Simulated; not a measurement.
Gas-phase electronic energies from the program, PBE0-D4/def2-TZVP geometries. CCSD(T)/CBS is the MP2 limit (def2-TZVPP, def2-QZVPP) plus CCSD(T) − MP2 in def2-TZVPP, frozen cores. This one scheme is used for every species. DFT in def2-TZVPP. Each species was taken in one conformer, which may not be the lowest.

Consider the formal exchange of groups at the Si–C bond: `C=N[SiH](C)Cl` + SiH₄ → `C=N[SiH]([SiH3])Cl` + CH₄.

| species | B2PLYP energy (Eh) |
| --- | --- |
| `C=N[SiH](C)Cl` | -884.04272 |
| SiH₄ | -291.75980 |
| `C=N[SiH]([SiH3])Cl` | -1135.31230 |
| CH₄ | -40.48716 |

Work out ΔE.

ΔE = (-1135.31230) + (-40.48716) − (-884.04272) − (-291.75980) = 0.00306 Eh = +0.08 eV. CCSD(T)/CBS gives +0.07 eV.

Largest T1 diagnostic among the species: 0.013.

In def2-TZVPP, CCSD(T) changes the Hartree–Fock value by −0.08 eV (the triples alone add −0.02 eV) and MP2 changes it by −0.04 eV. From PBE to PBE0 (25 % exact exchange), in def2-TZVPP and without D4, ΔE moves by +0.05 eV.

Wall-clock times of runs on species here: CCSD(T)/def2-TZVPP single point (4 runs), 0.55 s to 2.7 min each. They ran on 2 to 4 threads of Arm Neoverse V1 or Arm Neoverse V2 (where recorded). Some shared hosts; development build.
